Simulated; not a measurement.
A set of 12 reactions (redistribution), with CCSD(T)/CBS values in kJ/mol:

```tsv
reaction	ΔE
`NBO[SiH3]` + `[F][GaH][Br]` → `FBO[SiH3]` + `[NH2][GaH][Br]`	1.6
`[OH][In]([SH])[SH]` + `C[SiH](N)Cl` → `[SH][InH][SH]` + `C[Si](N)(O)Cl`	-84.8
`C[S][ZnH]` + `CC(C)S[SiH3]` → `C[S][Zn][CH](C)C` + `[SiH3]S`	-6.1
`C#C[SiH](O)F` + `O=C1N[SiH2]1` → `C#C[SiH2]O` + `O=C1N[SiH]1F`	13.2
`O[SiH2]OC[SiH3]` + `O=CSB[SiH3]` → `O=CS[SiH2]O` + `[SiH3]BOC[SiH3]`	-19.6
`[GeH3][SiH2][GeH2][GeH3]` + `[F][GeH2][GeH3]` → `[GeH3][GeH2][GeH2][GeH3]` + `F[SiH2][GeH3]`	-87.2
`O[SiH](O)[O][AlH2]` + `FBC[SiH3]` → `O[SiH]([SiH3])[O][AlH2]` + `OCBF`	248.5
`C[CH2][Al]([OH])[OH]` + `O[SiH](Cl)[SiH](Cl)Cl` → `C[CH2][Al]([OH])[Cl]` + `O[SiH](O)[SiH](Cl)Cl`	-35.1
`[CH3][Al]([Cl])[BH]O` + `[SiH3]S` → `[CH3][Al]([SH])[Cl]` + `OB[SiH3]`	-78.5
`C[Si](C)([SiH3])Cl` + `C[O][Ge][Cl]` → `[SiH3][O][Ge][Cl]` + `C[Si](C)(C)Cl`	-202.8
`[BH2][AlH][BH]O` + `[CH3][AlH][NH][AlH2]` → `[BH2][AlH][AlH][CH3]` + `OB[NH][AlH2]`	-45.5
`C#C[SiH](O)F` + `B[Te]C` → `C[Te][SiH](O)F` + `BC#C`	22.5
```

Calculated with an electronic-structure code (gas phase, PBE0-D4/def2-TZVP geometries, no zero-point term in ΔE). CBS: MP2 limit from def2 TZ/QZ plus the TZ coupled-cluster correction, frozen cores. This one scheme is used for every species. Functionals use def2-TZVPP. B3LYP here is the variant with VWN-RPA as its local correlation; programs differ in this. def2 core potentials past Kr. For Br, Ga, Ge, In, Te outer-core shells are correlated without core-valence functions, which leaves a few kJ/mol of doubt a bond. Scalar relativity is left out up to krypton. Each species was taken in one conformer, which may not be the lowest.

**Question.** Give the mean, mean absolute and largest difference (level minus CCSD(T)/CBS, kJ/mol) for: r2SCAN-D4, B3LYP-D4, ωB97X-V, B2PLYP, PBE, r2SCAN, PBE0, B3LYP, HF/def2-TZVPP, SCS-MP2/def2-TZVPP, CCSD(T)/def2-TZVPP, MP2/def2-QZVPP, SCS-MP2/def2-QZVPP, CCSD/CBS(def2). (Estimate.)

**Answer.** The calculation gave: 
```csv
level,mean,mean absolute,largest
r2SCAN-D4,-0.7,5.3,9.3
B3LYP-D4,-0.5,5.3,-13.5
ωB97X-V,-0.2,5.5,-12.7
B2PLYP,0.1,2.2,7.6
PBE,0.2,11.1,33.2
r2SCAN,-0.8,5.2,9.3
PBE0,-1.1,7.8,20.5
B3LYP,-0.5,5.2,-12.9
HF/def2-TZVPP,-2.4,7.6,-15.4
SCS-MP2/def2-TZVPP,1.0,2.9,-8.0
CCSD(T)/def2-TZVPP,0.3,2.1,6.5
MP2/def2-QZVPP,0.5,3.8,15.7
SCS-MP2/def2-QZVPP,1.0,3.0,-10.0
CCSD/CBS(def2),-0.8,1.5,-3.7
```

The largest T1 diagnostic in the set is 0.018, for `O=C1N[SiH2]1` (customary mark 0.02).

CCSD(T)/CBS is a level of theory with its own doubt, and the functionals carry their triple-zeta basis error, so these figures describe this set and don't rank the functionals.

Wall times of runs on species here (4 to 16 atoms): PBE0-D4/def2-TZVPP single point (46 runs), 1.4 to 12 s each on 2 to 4 threads, plus one NVIDIA H100 GPU for 7 of the runs; wB97X-V/def2-TZVPP single point (46 runs), 2.7 to 14 s each on 2 to 4 threads, plus one NVIDIA H100 GPU for 7 of the runs; MP2/def2-QZVPP single point (42 runs), 3.1 s to 19 min each on 2 to 4 threads, plus one NVIDIA H100 GPU for 6 of the runs; PBE0-D4/def2-TZVP vibrational analysis (33 runs), 28 s to 5.2 min each on 2 to 4 threads, plus one NVIDIA H100 GPU for 4 of the runs. They ran on various AMD EPYC, Arm Neoverse and Intel Xeon processors (where recorded). Some hosts and some GPUs were shared, and the program was a development build.
